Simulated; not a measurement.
Program: an electronic-structure code. Geometries: PBE0-D4/def2-TZVP. ΔE: electronic, gas phase. CCSD(T)/CBS adds triple-zeta CCSD(T) − MP2 to the extrapolated MP2 energy (def2 sets, frozen cores). This one scheme is used for every species. DFT in def2-TZVPP. B3LYP here is the variant with VWN-RPA as its local correlation; programs differ in this. HSE06 is defined as in plane-wave codes. Each species was taken in one conformer, which may not be the lowest.

`CB[SiH2]Cl` + `NCF` → `FCN[SiH2]Cl` + `BC`  (cleavage of the Si–B bond)

| level | ΔE (kcal/mol) | difference from CCSD(T)/CBS |
| --- | --- | --- |
| LDA (SPW92) | -13.8 | 3.1 |
| PBE-D4 | -12.8 | 4.1 |
| revPBE-D4 | -13.3 | 3.6 |
| BLYP-D4 | -15.7 | 1.2 |
| r2SCAN-D4 | -15.6 | 1.3 |
| B97M-V | -15.0 | 1.9 |
| PBE0-D4 | -14.2 | 2.7 |
| B3LYP-D4 | -16.6 | 0.3 |
| r2SCAN0-D4 | -16.3 | 0.6 |
| HSE06-D4 | -14.2 | 2.7 |
| BHLYP-D4 | -18.2 | -1.3 |
| CAM-B3LYP-D4 | -17.6 | -0.7 |
| ωB97X-V | -16.4 | 0.5 |
| ωB97M-V | -17.5 | -0.6 |
| B2PLYP | -17.3 | -0.4 |
| PBE-QIDH | -16.5 | 0.4 |
| PBE | -12.5 | 4.4 |
| revPBE | -11.9 | 5.0 |
| r2SCAN | -15.5 | 1.4 |
| PBE0 | -13.9 | 3.0 |
| r2SCANh | -15.8 | 1.1 |
| r2SCAN0 | -16.2 | 0.7 |
| HSE06 | -13.9 | 3.0 |
| BHLYP | -17.9 | -1.0 |
| CAM-B3LYP | -17.4 | -0.5 |
| LC-ωPBE | -15.4 | 1.5 |
| RPA@PBE/def2-TZVPP | -16.7 | 0.2 |
| HF/def2-SVP | -17.8 | -0.9 |
| MP2/def2-SVP | -17.0 | -0.1 |
| CCSD(T)/def2-SVP | -15.1 | 1.8 |
| HF/def2-TZVPP | -19.4 | -2.5 |
| MP2/def2-TZVPP | -18.8 | -1.9 |
| SCS-MP2/def2-TZVPP | -18.8 | -1.9 |
| CCSD(T)/def2-TZVPP | -16.8 | 0.1 |
| HF/def2-QZVPP | -19.8 | -2.9 |
| MP2/def2-QZVPP | -19.0 | -2.1 |
| SCS-MP2/def2-QZVPP | -19.0 | -2.1 |
| HF/CBS(def2) | -19.8 | -2.9 |
| MP2/CBS(def2) | -18.9 | -2.0 |
| CCSD/CBS(def2) | -17.2 | -0.3 |
| CCSD(T)/CBS | -16.9 | 0 |

Largest T1 diagnostic among the species: 0.011.

From PBE to PBE0 (25 % exact exchange), in def2-TZVPP and without D4, ΔE moves by −1.5 kcal/mol. At CCSD(T), def2-SVP lies +1.8 kcal/mol from the extrapolated value and def2-TZVPP +0.1 kcal/mol.

CCSD(T)/CBS has its own doubt, a few kJ/mol and more with outer-core shells, so smaller differences from it don't rank the levels.

Wall times of runs on species here (7 to 10 atoms): revPBE-D4/def2-TZVPP single point (4 runs), 0.85 to 3.1 s each; CAM-B3LYP-D4/def2-TZVPP single point (4 runs), 1.3 to 5.5 s each; PBE0-D4/def2-TZVPP single point (4 runs), 1.1 to 4.7 s each; B97M-V/def2-TZVPP single point (4 runs), 3.1 to 16 s each; wB97M-V/def2-TZVPP single point (4 runs), 3.8 to 18 s each; CCSD(T)/def2-TZVPP single point (4 runs), 7 s to 2.6 min each. They ran on 2 to 4 threads of Arm Neoverse V1 or Arm Neoverse V2 (where recorded). Some hosts were shared with other jobs. The program was a development build.
